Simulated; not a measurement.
Values are calculated unless marked as measured or tabulated.
Species: Cn I. Configuration: [Rn] 5f14 6d10 7s2 (a chosen configuration; the ground configuration is not known).

Level of theory: Dirac Kohn-Sham, LDA (Slater exchange, Perdew-Zunger correlation), spin-unpolarised, spherical densities, finite nucleus; Fermi nuclear charge, rms radius 6.07 fm (estimated from 0.836 A^(1/3) + 0.57 fm) (a radial shooting solver on a logarithmic mesh with Libxc functionals).

Energy parts (hartree):
| part | energy |
|---|---|
| total | -47333.2093 |
| kinetic | 67507.7697 |
| electron-nucleus | -131065.2553 |
| Hartree | 16904.5585 |
| exchange-correlation | -680.2822 |

Orbitals (lengths in bohr, moments of r in powers of bohr; <r^-3> diverges for s and p1/2):
orbital,occ.,eigenvalue (hartree),<r^4>,<r^-3>,<1/r>,<r^2>
1s1/2,2,-7026.446,6.268e-08,-,185.7,0.0001412
2s1/2,2,-1427.219,7.507e-06,-,49.76,0.002003
2p1/2,2,-1392.322,3.891e-06,-,50.54,0.001286
2p3/2,4,-994.3803,0.00001173,74070,28.75,0.002434
3s1/2,2,-381.9957,0.0002709,-,17.42,0.01325
3p1/2,2,-364.4626,0.0002174,-,17.51,0.01154
3p3/2,4,-268.3192,0.0004811,20130,11.71,0.01751
3d3/2,4,-240.2728,0.0002892,3650,11.62,0.01281
3d5/2,6,-223.8252,0.0003534,2427,10.75,0.01432
4s1/2,2,-108.7773,0.005096,-,7.407,0.05966
4p1/2,2,-100.1194,0.004887,-,7.347,0.05773
4p3/2,4,-72.74452,0.009679,5895,5.371,0.08186
4d3/2,4,-59.12668,0.009159,1047,5.206,0.07766
4d5/2,6,-54.70288,0.01079,670.4,4.897,0.08451
4f5/2,6,-36.81568,0.008827,182.5,4.686,0.07236
4f7/2,8,-35.51467,0.009524,165.2,4.571,0.07536
5s1/2,2,-28.02930,0.07380,-,3.425,0.2305
5p1/2,2,-24.14107,0.08030,-,3.328,0.2387
5p3/2,4,-16.27832,0.1586,1684,2.558,0.3356
5d3/2,4,-10.58266,0.2104,269.9,2.355,0.3791
5d5/2,6,-9.47044,0.2507,168.9,2.227,0.4136
5f5/2,6,-2.76632,0.5551,33.80,1.851,0.5755
5f7/2,8,-2.53369,0.6151,30.01,1.802,0.6043
6s1/2,2,-4.95750,1.305,-,1.515,0.9647
6p1/2,2,-3.55870,1.749,-,1.404,1.104
6p3/2,4,-1.93902,4.258,321.9,1.070,1.702
6d3/2,4,-0.38289,18.87,30.39,0.7862,3.238
6d5/2,6,-0.26518,29.44,16.97,0.7158,3.940
7s1/2,2,-0.35274,75.30,-,0.5225,6.880

The highest occupied level is 6d5/2 at -7.216 eV. Summed over all electrons, <r^2> = 78.55 bohr^2, which gives a Langevin (diamagnetic) susceptibility term of -62.2 x 10^-6 cm^3/mol. The electron density at the nucleus is 3.482e+07 e/bohr^3.

Run time: the run behind this took 0.24 s on one thread (processor not recorded).
